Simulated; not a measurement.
Ga, charge +1, singlet (a state made from the parent by changing its charge); the program with BLYP/def2-TZVP.

The program was given this input:
Input:
```yaml
crystal:
  periodic: [false, false, false]
  atoms:
    - {symbol: Ga, position_ang: [0.00000000, 0.00000000, 0.00000000]}
basis:
  gaussian:
    orbitals: def2-TZVP
hamiltonian:
  xc: blyp
total_charge: 1
```

Write the output that the program gives for this input, abridged.


```
Functional definition: BLYP
368 factors; their error is unknown
mean field evaluation 1: about -52372.9287 eV, gradient 8.8e0 eV
mean field evaluation 2: about -52372.9621 eV, gradient 8.9e0 eV
mean field evaluation 4: about -52373.0088 eV, gradient 2.9e-2 eV
mean field evaluation 8: about -52372.9979 eV, gradient 4.4e-6 eV
mean field -52372.99786463 eV, -1924.6721718321 hartree, gradient 3.1e-6 eV, S^2 0.000000; 0 other end points of the search recorded, 0 dependent functions left out
reference -52372.99807658 eV, -1924.6721796212 hartree; 15, 15 occupied and 33, 33 virtual orbitals, 368 factors
Total energy: -52372.99807658 eV, -1924.6721796212 hartree
```
